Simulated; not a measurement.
All-electron atom: Ra3+ in [Hg] 6p5 (the NIST ground configuration).

Calculated with a radial shooting solver on a logarithmic mesh with Libxc functionals: Dirac Kohn-Sham, PBE, spin-unpolarised, spherical densities, finite nucleus; open shells fill j = l - 1/2 first; Fermi nuclear charge, rms radius 5.7211 fm.

Energy parts (eV):
part                       energy
total                  -681290.67
kinetic                 815200.69
electron-nucleus      -1739568.04
Hartree                 255072.14
exchange-correlation    -11995.46

Orbitals (lengths in bohr, moments of r in powers of bohr; <r^-3> diverges for s and p1/2; r(90%) holds 90 % of the orbital's charge):
orbital	occ.	eigenvalue (eV)	<1/r>	<r^-3>	r(90%)
1s1/2	2	-103924.6	113.4	-	0.0269
2s1/2	2	-19100.87	28.42	-	0.0953
2p1/2	2	-18406.03	28.39	-	0.0829
2p3/2	4	-15331.06	21.65	30080	0.0957
3s1/2	2	-4755.482	10.38	-	0.232
3p1/2	2	-4436.928	10.30	-	0.224
3p3/2	4	-3737.002	8.523	7319	0.248
3d3/2	4	-3219.120	8.426	1296	0.223
3d5/2	6	-3073.952	8.052	1022	0.229
4s1/2	2	-1184.699	4.438	-	0.493
4p1/2	2	-1042.615	4.331	-	0.497
4p3/2	4	-864.4344	3.719	1879	0.547
4d3/2	4	-634.3868	3.533	308.2	0.561
4d5/2	6	-601.2808	3.402	237.0	0.576
4f5/2	6	-300.1885	3.112	56.31	0.602
4f7/2	8	-291.9567	3.063	52.98	0.610
5s1/2	2	-265.2656	1.926	-	1.04
5p1/2	2	-212.3467	1.813	-	1.10
5p3/2	4	-173.2468	1.590	409.8	1.21
5d3/2	4	-96.2015	1.354	52.84	1.43
5d5/2	6	-90.6317	1.306	40.02	1.48
6s1/2	2	-57.8866	0.7974	-	2.34
6p1/2	2	-43.4101	0.7032	-	2.65
6p3/2	3	-37.1922	0.6216	64.25	2.95

The highest occupied level is 6p3/2 at -37.192 eV. The density falls to 0.001 e/bohr^3 at r = 3.73 bohr.

The calculation behind this took 0.17 s of wall time on one thread (processor not recorded).
